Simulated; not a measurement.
```xyz
14

C    -1.622    0.531   -0.201
Si    0.175    0.044   -0.225
C     0.674   -0.884    1.311
N     1.131    1.465   -0.345
S     0.556   -1.194   -1.961
H    -1.843    1.139    0.681
H    -2.265   -0.352   -0.180
H    -1.881    1.106   -1.093
H     0.469   -0.287    2.204
H     1.739   -1.125    1.291
H     0.125   -1.825    1.393
H     0.899    2.160   -1.038
H     2.130    1.404   -0.228
H    -0.286   -2.180   -1.608
```

Charge 0, multiplicity 1.

Problem. List the r2SCAN/def2-TZVPP orbital energies in eV (the Gaussian-basis code of the program). (An estimate is asked.)

Solution. The calculation gave: Occupied: -2408.44, -1791.22, -384.73, -272.50, -272.50, -212.90, -156.99, -156.88, -156.78, -141.55, -96.45, -96.40, -96.37, -22.21, -18.74, -17.94, -17.79, -12.65, -12.48, -10.65, -10.57, -10.04, -10.00, -9.94, -9.19, -7.94, -7.67, -6.37, -5.99. Lowest empty: 0.10, 1.11, 1.26, 1.70, 1.90, 2.51, 2.63, 2.87.
